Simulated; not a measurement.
`OB([SiH3])C(F)Cl` + `BO` → `BOC(F)Cl` + `OB[SiH3]`  (substitution at a C–B bond)

Calculated with an electronic-structure code (gas phase, PBE0-D4/def2-TZVP geometries, no zero-point term in ΔE). CCSD(T)/CBS adds triple-zeta CCSD(T) − MP2 to the extrapolated MP2 energy (def2 sets, frozen cores). This one scheme is used for every species. Each species was taken in one conformer, which may not be the lowest.

`OB([SiH3])C(F)Cl`:

Z-matrix (Å, degrees):
```
Si
B 1 2.029
H 1 1.487 2 111.2
H 1 1.490 2 108.8 3 -119.5
H 1 1.487 2 110.9 3 121.8
C 2 1.594 1 120.4 3 -164.6
O 2 1.348 1 119.8 3 15.1
F 6 1.362 2 113.4 1 -22.2
Cl 6 1.794 2 103.3 1 95.9
H 6 1.095 2 116.8 1 -148.4
H 7 0.964 2 115.4 1 -179.6
```

`BO`:

Cartesian coordinates in Å:
```
B -0.289 0.104 -0.288
O 0.218 -0.570 0.763
H -1.397 -0.187 -0.632
H 0.358 0.953 -0.841
H 1.110 -0.299 0.998
```

`BOC(F)Cl`:

Z-matrix (Å, degrees):
```
C
O 1 1.371
Cl 1 1.773 2 109.9
F 1 1.342 2 108.2 3 118.7
H 1 1.092 2 112.5 3 -120.2
B 2 1.356 1 121.3 3 114.7
H 6 1.199 2 119.5 1 0.2
H 6 1.191 2 116.4 1 180.0
```

`OB[SiH3]`:

Z-matrix (Å, degrees):
```
Si
B 1 2.027
H 1 1.492 2 109.6
H 1 1.488 2 113.7 3 -121.5
H 1 1.492 2 109.6 3 117.0
O 2 1.350 1 119.4 3 121.3
H 2 1.206 1 121.4 3 -58.6
H 6 0.962 2 113.7 1 -180.0
```

```
             level  ΔE (kJ/mol)
SCS-MP2/def2-TZVPP         50.8
CCSD(T)/def2-TZVPP         51.8
```

(1) What does CCSD(T)/CBS give? (Estimate.)

Largest T1 diagnostic among the species: 0.014.

## Answers

(1) The calculation gave: +55.3 kJ/mol. The listed levels differ from it by -4.5, -3.5 kJ/mol.

In def2-TZVPP, CCSD(T) changes the Hartree–Fock value by +16.0 kJ/mol (the triples alone add +1.4 kJ/mol) and MP2 changes it by +19.4 kJ/mol. The D4 term adds +6.1 kJ/mol with B3LYP and +3.5 kJ/mol with PBE0; it sums over pairs of atoms, weighted by their polarisabilities, and B3LYP, whose exchange is more repulsive, gets the larger term.

B3LYP here is the variant with VWN-RPA as its local correlation; programs differ in this.

CCSD(T)/CBS has its own doubt, a few kJ/mol and more with outer-core shells, so smaller differences from it don't rank the levels.

Wall times of runs on species here (5 to 11 atoms): PBE0-D4/def2-TZVPP single point (4 runs), 0.65 to 4.1 s each on 2 to 4 threads; PBE0-D4/def2-TZVP relaxation (4 runs), 3.9 to 54 s each on 2 to 4 threads; PBE0-D4/def2-TZVP vibrational analysis (3 runs), 13 s to 2.7 min each on 2 threads; CCSD(T)/def2-TZVPP single point (4 runs), 2.5 s to 4.5 min each on 2 to 4 threads. They ran on Arm Neoverse V1 or Arm Neoverse V2 (where recorded). Some hosts were shared, so the times are rough. The program was a development build.
